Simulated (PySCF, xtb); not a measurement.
C2H5O2, SMILES CC(O)=[OH+], charge +1.

Coordinates come from a B3LYP-D3(BJ)/def2-SVP optimisation. The isomer is the one that the SMILES or the coordinates give; other isomers of the formula were not compared. The values are those of a single conformer.

Method: IEF-PCM-B3LYP/def2-SVP run with PySCF 2.14.0.

The values are the electrostatic part of the solvation free energy, E(continuum) − E(gas) at the gas-phase geometry, in a cavity of scaled van der Waals radii (PySCF's table); cavitation and dispersion terms are not included. In vacuum the orbital gap is 9.16 eV.

```tsv
solvent	ε	ΔG(elec) (kcal/mol)	gap (eV)
water	78.36	-67.9	9.15
dimethylsulfoxide	46.83	-67.3	9.15
1-octanol	9.86	-61.5	9.15
```

For comparison, GFN2-xTB/ALPB(water) (xtb, at the GFN2-xTB geometry, all terms of that model) gives -71.7 kcal/mol.
